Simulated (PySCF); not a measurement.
Species: C4H16AlNSi.
Atom-mapped SMILES: `[CH3:1][N+:2]([CH3:3])([CH3:4])[AlH2-:5][CH2:6][SiH3:7]` (hydrogens: H8, H9, H10 on C1; H11, H12, H13 on C3; H14, H15, H16 on C4; H17, H18 on Al5; H19, H20 on C6; H21, H22, H23 on Si7)

The calculation used PySCF 2.14.0, PBE0-D3(BJ)/def2-SVP geometry optimisation, gas phase.

**Question.** What internal coordinates does the optimisation give?

**Answer.** 
```
                     bond  length (bohr)   order
      C1–N2, N2–C3, N2–C4          2.774  single
                   N2–Al5          3.936  single
                   Al5–C6          3.758  single
                   C6–Si7          3.514  single
   C1–H8 and 8 like bonds          2.079  single
         Al5–H17, Al5–H18          3.043  single
           C6–H19, C6–H20          2.091  single
Si7–H21, Si7–H22, Si7–H23          2.838  single
```

Bonds in one row agree within 0.02 bohr and their mean is given. Orders are formal, as drawn. A selection of angles:
```
      angle  degrees
   N2–C1–H8    110.6
   N2–C1–H9    109.6
   H8–C1–H9    109.6
  H9–C1–H10    108.5
   C1–N2–C3    110.4
  C1–N2–Al5    106.5
   C3–N2–C4    110.6
  C3–N2–Al5    109.2
  N2–Al5–C6    108.1
 N2–Al5–H17     98.9
 N2–Al5–H18     98.4
 C6–Al5–H17    116.6
 C6–Al5–H18    113.8
H17–Al5–H18    117.5
 Al5–C6–Si7    122.0
 Al5–C6–H19    109.7
 Al5–C6–H20    102.9
 Si7–C6–H19    108.8
 Si7–C6–H20    106.7
 H19–C6–H20    105.3
 C6–Si7–H21    112.1
 C6–Si7–H23    114.2
H21–Si7–H22    106.1
H21–Si7–H23    107.3
```

Dihedral angles: C1–N2–Al5–C6 169° (antiperiplanar); N2–Al5–C6–Si7 53° (synclinal). The mirror-image conformer, all signs reversed, is as good.

Of the pairs four or more bonds apart, Si7···H16 is among the closest relative to their van der Waals radii: 2.86 Å, 87 % of the sum of Bondi's values. Al5 (aluminium bonded to C, N and 2 H) is distorted tetrahedral (angles from 98.4° to 117.5°). N2 (nitrogen bonded to Al and 3 C) is tetrahedral (angles from 106.5° to 110.6°). Si7 (SiH3 silicon) is distorted tetrahedral (angles from 105.9° to 114.2°). All 3 C–N bonds measure 1.468 Å.

Point group: C1 (no symmetry element, even within 0.4 Å). Whether it is a minimum is left open (no frequencies). One conformer, not necessarily the lowest.

Run time: the PBE0-D3(BJ)/def2-SVP geometry optimisation behind this (23 atoms in its input) took 9.6 min of wall time on one thread of Arm Neoverse N1, with a peak memory of 0.79 GiB. The host was shared, so the time is rough.
